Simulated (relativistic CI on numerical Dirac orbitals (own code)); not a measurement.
**Line list: Forbidden lines, Lr⁴⁴⁺**

These numbers are calculated, not measured: Dirac-Coulomb-Breit CI, separate exchange-only KLI orbitals for each configuration, a model potential for QED, unscaled Slater integrals (own radial code, finite nucleus).

CI space (outside the closed core [Ar] 3d10): 4s2.4p6.4d10.4f13, 4s2.4p6.4d9.4f14, 4s2.4p6.4d10.4f12.5s, 4s2.4p6.4d10.4f11.5s2, 4s2.4p6.4d10.4f12.5p, 4s2.4p5.4d10.4f14, 4s2.4p6.4d10.4f11.5s.5p, 4s2.4p6.4d10.4f12.5d, 4s2.4p6.4d9.4f13.5s, 4s2.4p6.4d10.4f11.5p2, 4s2.4p6.4d10.4f11.5s.5d, 4s2.4p6.4d9.4f12.5s2, 4s.4p6.4d10.4f14, 4s2.4p6.4d8.4f14.5s, 4s2.4p6.4d10.4f12.5f, 4s2.4p6.4d10.4f11.5p.5d, 4s2.4p6.4d9.4f12.5s.5p, 4s2.4p6.4d9.4f13.5p, 4s2.4p6.4d10.4f12.6s, 4s2.4p6.4d8.4f14.5p, 4s2.4p6.4d10.4f12.5g, 4s2.4p6.4d10.4f11.5d2, 4s2.4p6.4d9.4f12.5p2, 4s2.4p6.4d8.4f13.5s2, 4s2.4p6.4d10.4f12.6p, 4s2.4p6.4d9.4f13.5d, 4s2.4p5.4d10.4f12.5s2, 4s2.4p6.4d8.4f14.5d, 4s2.4p6.4d10.4f12.6d, 4s2.4p5.4d10.4f13.5s, 4s2.4p5.4d9.4f14.5s, 4s2.4p6.4d10.4f12.7s, 4s2.4p6.4d9.4f13.6s, 4p6.4d10.4f14.5s. Levels of other configurations are missing.

```tsv
λ vac (Å)	Lower	Upper	Type	A (s⁻¹)	gf	Branching (%)
17.570	4s2.4p6.4d10.4f13 2F°_5/2 [2]	4s2.4p6.4d10.4f11.5s2 2D°_3/2 [147]	E2	2.83e+05	5.25e-08	3.0
45.506	4s2.4p6.4d10.4f12.5p 2I°_13/2 [28]	4s2.4p6.4d10.4f11.5s2 2L°_17/2 [116]	E2	2.02e+04	1.13e-07	n/a
334.54	4s2.4p6.4d10.4f11.5s2 4I°_15/2 [98]	4s2.4p6.4d10.4f11.5s2 2L°_17/2 [116]	M1	4.72e+03	1.43e-06	n/a
343.02	4s2.4p6.4d10.4f12.5s 4F_3/2 [17]	4s2.4p6.4d10.4f12.5s 2S_1/2 [26]	M1	1.51e+04	5.34e-07	n/a
360.87	4s2.4p6.4d10.4f12.5s 4H_13/2 [3]	4s2.4p6.4d10.4f12.5s 2I_11/2 [19]	M1	1.33e+03	3.12e-07	n/a
362.25	4s2.4p6.4d10.4f12.5s 4H_13/2 [3]	4s2.4p6.4d10.4f12.5s 2I_13/2 [18]	M1	3.71e+04	1.02e-05	n/a
382.14	4s2.4p6.4d10.4f12.5s 2H_11/2 [4]	4s2.4p6.4d10.4f12.5s 2I_11/2 [19]	M1	3.46e+04	9.08e-06	n/a
382.41	4s2.4p6.4d10.4f12.5s 4P_3/2 [20]	4s2.4p6.4d10.4f12.5s 2S_1/2 [26]	M1	2.36e+05	1.03e-05	n/a
399.09	4s2.4p6.4d10.4f12.5s 2P_1/2 [21]	4s2.4p6.4d10.4f12.5s 2S_1/2 [26]	M1	1.20e+05	5.71e-06	n/a
427.46	4s2.4p6.4d10.4f12.5s 4F_7/2 [12]	4s2.4p6.4d10.4f12.5s 2D_5/2 [25]	M1	6.77e+04	1.11e-05	9.7
442.37	4s2.4p6.4d10.4f12.5s 2D_3/2 [8]	4s2.4p6.4d10.4f12.5s 2P_1/2 [21]	M1	6.37e+04	3.74e-06	n/a
451.85	4s2.4p6.4d10.4f12.5s 4F_5/2 [14]	4s2.4p6.4d10.4f12.5s 2D_3/2 [24]	M1	1.61e+05	1.97e-05	11.4
452.78	4s2.4p6.4d10.4f12.5s 2F_7/2 [15]	4s2.4p6.4d10.4f12.5s 2D_5/2 [25]	M1	8.64e+04	1.59e-05	12.3
459.09	4s2.4p6.4d10.4f12.5s 2D_5/2 [7]	4s2.4p6.4d10.4f12.5s 4P_3/2 [20]	M1	6.56e+04	8.29e-06	n/a
492.46	4s2.4p6.4d10.4f12.5s 4H_11/2 [11]	4s2.4p6.4d10.4f12.5s 2H_9/2 [23]	M1	1.74e+05	6.34e-05	25.4
498.40	4s2.4p6.4d10.4f11.5s2 4I°_13/2 [104]	4s2.4p6.4d10.4f11.5s2 4I°_11/2 [120]	M1	2.77e+05	1.24e-04	2.2
518.81	4s2.4p6.4d10.4f12.5s 2H_11/2 [4]	4s2.4p6.4d10.4f12.5s 2G_9/2 [13]	M1	1.45e+04	5.87e-06	4.6
523.99	4s2.4p6.4d10.4f12.5s 4F_9/2 [5]	4s2.4p6.4d10.4f12.5s 2G_9/2 [13]	M1	6.00e+04	2.47e-05	19.0
531.43	4s2.4p6.4d10.4f12.5s 4H_13/2 [3]	4s2.4p6.4d10.4f12.5s 4H_11/2 [11]	M1	1.49e+05	7.58e-05	95.5
531.97	4s2.4p6.4d10.4f13 2F°_7/2 [1]	4s2.4p6.4d10.4f13 2F°_5/2 [2]	M1	1.02e+05	2.58e-05	100.0
540.25	4s2.4p6.4d10.4f12.5s 2D_3/2 [8]	4s2.4p6.4d10.4f12.5s 4F_3/2 [17]	M1	8.20e+04	1.44e-05	6.6
542.30	4s2.4p6.4d10.4f12.5s 2D_5/2 [7]	4s2.4p6.4d10.4f12.5s 4P_5/2 [16]	M1	8.05e+04	2.13e-05	2.0
546.27	4s2.4p6.4d10.4f12.5s 2G_9/2 [13]	4s2.4p6.4d10.4f12.5s 2H_9/2 [23]	M1	4.25e+04	1.90e-05	6.2
562.77	4s2.4p6.4d10.4f11.5s2 4I°_15/2 [98]	4s2.4p6.4d10.4f11.5s2 4I°_13/2 [104]	M1	1.75e+05	1.17e-04	9.0
569.41	4s2.4p6.4d10.4f12.5s 4P_5/2 [16]	4s2.4p6.4d10.4f12.5s 2D_5/2 [25]	M1	6.70e+04	1.95e-05	9.6
579.27	4s2.4p6.4d10.4f12.5s 2H_11/2 [4]	4s2.4p6.4d10.4f12.5s 4H_9/2 [10]	M1	1.28e+05	6.42e-05	64.4
585.35	4s2.4p6.4d10.4f12.5s 4F_9/2 [5]	4s2.4p6.4d10.4f12.5s 4H_11/2 [11]	M1	4.82e+03	2.97e-06	3.1
585.74	4s2.4p6.4d10.4f12.5s 4F_9/2 [5]	4s2.4p6.4d10.4f12.5s 4H_9/2 [10]	M1	4.01e+03	2.06e-06	2.0
587.92	4s2.4p6.4d10.4f12.5s 4F_3/2 [17]	4s2.4p6.4d10.4f12.5s 2D_3/2 [24]	M1	5.91e+04	1.22e-05	4.2
621.50	4s2.4p6.4d10.4f12.5s 2F_7/2 [6]	4s2.4p6.4d10.4f12.5s 4H_9/2 [10]	M1	5.40e+03	3.13e-06	2.7
735.82	4s2.4p6.4d10.4f12.5s 4P_1/2 [9]	4s2.4p6.4d10.4f12.5s 2P_1/2 [21]	M1	2.33e+04	3.79e-06	n/a
800.16	4s2.4p6.4d10.4f12.5s 4P_1/2 [9]	4s2.4p6.4d10.4f12.5s 4P_3/2 [20]	M1	2.04e+04	7.81e-06	n/a
1077.1	4s2.4p6.4d10.4f12.5s 2D_5/2 [7]	4s2.4p6.4d10.4f12.5s 4P_1/2 [9]	E2	3.03e+00	1.05e-09	n/a
1109.2	4s2.4p6.4d10.4f12.5s 2D_3/2 [8]	4s2.4p6.4d10.4f12.5s 4P_1/2 [9]	E2	1.71e+00	6.32e-10	n/a
1109.2	4s2.4p6.4d10.4f12.5s 2D_3/2 [8]	4s2.4p6.4d10.4f12.5s 4P_1/2 [9]	M1	4.82e+01	1.78e-08	n/a
1123.0	4s2.4p6.4d10.4f12.5s 4H_9/2 [10]	4s2.4p6.4d10.4f12.5s 2I_11/2 [19]	M1	7.81e+02	1.77e-06	n/a
1137.9	4s2.4p6.4d10.4f12.5s 4H_11/2 [11]	4s2.4p6.4d10.4f12.5s 2I_13/2 [18]	M1	1.14e+03	3.09e-06	n/a
1685.0	4s2.4p6.4d10.4f11.5s2 2K°_15/2 [109]	4s2.4p6.4d10.4f11.5s2 2L°_17/2 [116]	M1	5.78e+02	4.43e-06	n/a
6482.4	4s2.4p6.4d10.4f12.5s 4H_13/2 [3]	4s2.4p6.4d10.4f12.5s 2H_11/2 [4]	M1	4.54e+01	3.43e-06	n/a
```

Terms are leading LS components. Brackets give the number of a level in order of energy, since labels repeat. The list gives strong lines, with weight on those to low levels, among the lowest 400 of 9997 levels, so that lines to higher ones, which can be the strongest, are missing. Levels whose partners in the same complex of configurations lie outside the list can be far off, and so can their lines. Rates are taken at the computed energies, electric ones in the length gauge.

At this charge energies of transitions that change n are usually good to better than 1 %, and those within a shell (Δn = 0) to a few per cent.

LS names give the leading component of a level, which can be under half, so a name can repeat, a term be missing and a line seem to break the LS rules.

Timing: the run behind this took 15 s of wall time on one thread (processor not recorded).
